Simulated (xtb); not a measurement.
C7H8, charge -1, doublet, at a GFN2-xTB geometry (a state made from the parent by changing its charge; the spin is typed, not shown lowest), atoms displaced at random by about 0.02 Å a coordinate. Base run: xtb with GFN2-xTB.

xtb was given this input:
```
$ xtb mol.xyz --gfn 2 --chrg -1 --uhf 1 --opt --json

# file mol.xyz
15

C      1.29067977    -0.47355007     0.56187740
C      0.85844376     0.86033087     0.80900586
C     -0.26308897     1.11278785    -0.12770652
C     -1.38325465     0.22923574     0.35850975
C     -1.02607689    -1.06133458     0.19683663
C      0.35445676    -0.99049545    -0.45891540
C      0.21211649     0.29277423    -1.31135629
H      1.79588695    -1.05695070     1.35059191
H      1.06915005     1.42620438     1.69798620
H     -0.52212181     2.21623902    -0.31379656
H     -2.12946782     0.58997041     1.08385009
H     -1.37992532    -1.94952827     0.70138049
H      0.67473491    -1.90576128    -0.99824371
H     -0.58285370     0.17059564    -2.11152568
H      1.11119211     0.63841060    -1.74034193
```

Variants of this job, named by their change:

```tsv
change	ΔE vs base (mEh)	optimiser steps
base	0.000	6
alpb = cs2	-57.153	6
opt level = crude	0.031	4
opt level = loose	0.003	5
engine = lbfgs	-0.001	-
opt level = tight	-0.002	8
alpb = acetonitrile	-75.575	6
opt level = vtight	-0.002	9
opt level = lax	0.000	6
engine = inertial	0.011	-
```
